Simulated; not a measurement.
Results of a calculation; reference values are marked as such.
All-electron atom: the berkelium ion Bk2+ in [Rn] 5f9. Level of theory: Dirac Kohn-Sham, PBEsol, spin-unpolarised, spherical densities, point nucleus; open shells fill j = l - 1/2 first (a radial shooting solver on a logarithmic mesh with Libxc functionals).

Radial electron density D(r) = 4 pi r^2 rho(r):

r (bohr),D(r) (e/bohr)
0.0008303,24.94
0.001134,36.50
0.001562,52.72
0.002134,73.19
0.002939,98.23
0.004015,123.8
0.005485,145.1
0.007553,155.3
0.01032,150.4
0.0141,138.0
0.01941,138.0
0.02652,163.0
0.03623,189.0
0.0499,176.6
0.06817,154.4
0.09388,178.3
0.1282,175.3
0.1752,123.4
0.2413,133.8
0.3296,116.3
0.4503,57.99
0.6202,46.10
0.8472,33.18
1.157,18.73
1.594,10.12
2.178,3.649
2.999,0.6541
4.097,0.05950
5.597,0.002518

D(r) has 4 maxima, at r = 0.00792, 0.0389, 0.109, 0.268 bohr, and minima at 0.0167, 0.0687, 0.193 bohr, inside which lie 2.10, 10.86, 30.30 electrons.

Cost: the run behind this took 0.22 s on one thread (processor not recorded).
